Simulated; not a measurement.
Sg14+, configuration [Rn] 5f6.

Method: Dirac Kohn-Sham, LDA (Slater exchange, Perdew-Wang correlation), spin-unpolarised, spherical densities, point nucleus; open shells are shared between the two j in proportion to 2j + 1; speed of light set to 205.554 atomic units (1.5 times the physical value, a model run); computed with a radial shooting solver on a logarithmic mesh with Libxc functionals.

Energy parts (Ry):
part                        energy
total                  -75139.3944
kinetic                 83055.5599
electron-nucleus      -183545.9783
Hartree                 26448.4104
exchange-correlation    -1097.3865

Orbitals (lengths in bohr, moments of r in powers of bohr; <r^-3> diverges for s and p1/2; r(90%) holds 90 % of the orbital's charge):
orbital     occ.  eigenvalue (Ry)  <r^-3>  r(90%)      <r>  <1/r>
1s1/2          2        -10712.81       -  0.0234  0.01291  122.9
2s1/2          2        -2006.773       -  0.0831  0.05338  30.33
2p1/2          2        -1948.887       -  0.0727  0.04400  30.33
2p3/2          4        -1755.565   50040  0.0791  0.04889  25.94
3s1/2          2        -546.6053       -   0.197   0.1346  11.62
3p1/2          2        -518.4765       -   0.190   0.1266  11.56
3p3/2          4        -472.9069   12330   0.201   0.1350  10.38
3d3/2          4        -424.3708    2259   0.179   0.1159  10.32
3d5/2          6        -413.3317    1939   0.182   0.1186  10.03
4s1/2          2        -165.3017       -   0.404   0.2834  5.258
4p1/2          2        -151.8354       -   0.404   0.2803  5.175
4p3/2          4        -139.1651    3465   0.425   0.2959  4.756
4d3/2          4        -115.7422   604.1   0.423   0.2878  4.613
4d5/2          6        -112.8744   511.1   0.430   0.2926  4.508
4f5/2          6        -80.89758   139.8   0.414   0.2720  4.309
4f7/2          8        -80.01182   134.5   0.417   0.2743  4.266
5s1/2          2        -54.64555       -   0.780   0.5565  2.548
5p1/2          2        -48.84084       -   0.804   0.5694  2.460
5p3/2          4        -45.24253   986.3   0.845   0.5991  2.293
5d3/2          4        -35.53716   155.6   0.906   0.6327  2.121
5d5/2          6        -34.80561   131.0   0.920   0.6424  2.080
5f5/2    2.57143        -22.79899   28.07    1.07   0.7223  1.781
5f7/2    3.42857        -22.62445   26.92    1.07   0.7275  1.766
6s1/2          2        -22.34378       -    1.47    1.065  1.270
6p1/2          2        -20.09504       -    1.55    1.117  1.203
6p3/2          4        -19.09511   276.1    1.62    1.168  1.138

The highest occupied level is 6p3/2 at -259.80 eV. The density falls to 0.001 e/bohr^3 at r = 2.36 bohr.

Cost: the run behind this took 0.19 s on one thread (processor not recorded).
